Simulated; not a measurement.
Reactions of `F[SiH2][SiH3]`.

Program: an electronic-structure code. Geometries: PBE0-D4/def2-TZVP. ΔE: electronic, gas phase. CBS: MP2 limit from def2 TZ/QZ plus the TZ coupled-cluster correction, frozen cores. This one scheme is used for every species, atoms too. Functionals use def2-TZVPP. No spin–orbit coupling; open shells (•) take unrestricted orbitals. Spin–orbit coupling would lower the free atoms: a little for Cl. Elements past krypton have def2 core potentials. Bonds to I are less sure, by a few kJ/mol each and by 10 to 20 or more in all where they break to atoms, as the def2 sets lack core-valence functions. One conformer a species, not always the lowest.

```tsv
reaction	CCSD(T)/CBS(def2) (kcal/mol)
`F[SiH2][SiH3]` + `O[SiH3]` → `[SiH3]O[SiH2][SiH3]` + H–F	4.6
`F[SiH2][SiH3]` + `[NH2][AlH][OH]` → `[NH2][AlH][O][SiH2][SiH3]` + H–F	?
`F[SiH2][SiH3]` + `CN[SiH2]O` → `CN([SiH2]O)[SiH2]F` + SiH₄	-21.7
`F[SiH2][SiH3]` + `N[SiH](F)F` → `F[SiH2]N[SiH](F)F` + SiH₄	-20.6
`F[SiH2][SiH3]` + HCl → `[SiH3][SiH2]Cl` + H–F	6.2
`F[SiH2][SiH3]` + Cl• → `F[SiH][SiH3]`• + HCl	-11.5
`F[SiH2][SiH3]` + `C=NC=N` → `C=N/C=N/[SiH3]` + `F[SiH3]`	-10.7
`F[SiH2][SiH3]` + HI → `[SiH3]I` + `F[SiH3]`	?
```

Task: Fill in the missing values. (Estimate.)

Result: the program gave: `F[SiH2][SiH3]` + `[NH2][AlH][OH]` → `[NH2][AlH][O][SiH2][SiH3]` + H–F: +3.0 kcal/mol; `F[SiH2][SiH3]` + HI → `[SiH3]I` + `F[SiH3]`: -22.1 kcal/mol.

Largest T1 diagnostic: 0.015, for `F[SiH][SiH3]`•.

Wall times of runs on species here (2 to 14 atoms): PBE0-D4/def2-TZVPP single point (19 runs), 0.15 to 6.5 s each on 2 to 4 threads, plus one NVIDIA H100 GPU for one of the runs; PBE0-D4/def2-TZVP vibrational analysis (17 runs), 1.2 s to 2.9 min each on 2 to 4 threads, plus one NVIDIA H100 GPU for one of the runs. They ran on various AMD EPYC and Arm Neoverse processors (where recorded). Some hosts and some GPUs were shared with other jobs. The program was a development build.
